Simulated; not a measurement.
The numbers below are computed, except where a source is named.
Pb XV, 68 electrons, occupied as [Kr] 4d10 4f14 5s2 5p5 5d1 (not the ground configuration). Level of theory: scalar-relativistic Kohn-Sham, r2SCAN, spin-polarised, spherical densities, finite nucleus; open shells are filled with parallel spins first (spin-orbit coupling, left out, can overturn this in heavy ions); meta-GGA in the generalised Kohn-Sham scheme; Fermi nuclear charge, rms radius 5.5012 fm (a radial shooting solver on a logarithmic mesh with Libxc functionals).

X-ray form factor f0, the Fourier transform of the density (f0(0) = 68):

sin(theta)/lambda (1/angstrom)  f0 (electrons)
0.05                                    67.733
0.1                                     66.945
0.15                                    65.676
0.2                                     63.987
0.25                                    61.955
0.3                                     59.665
0.4                                     54.646
0.5                                     49.520
0.6                                     44.679
0.8                                     36.451
1                                       30.082
1.25                                    24.122
1.5                                     19.939
2                                       15.249

Timing: the calculation behind this needed 0.36 s of wall time on one thread (processor not recorded).
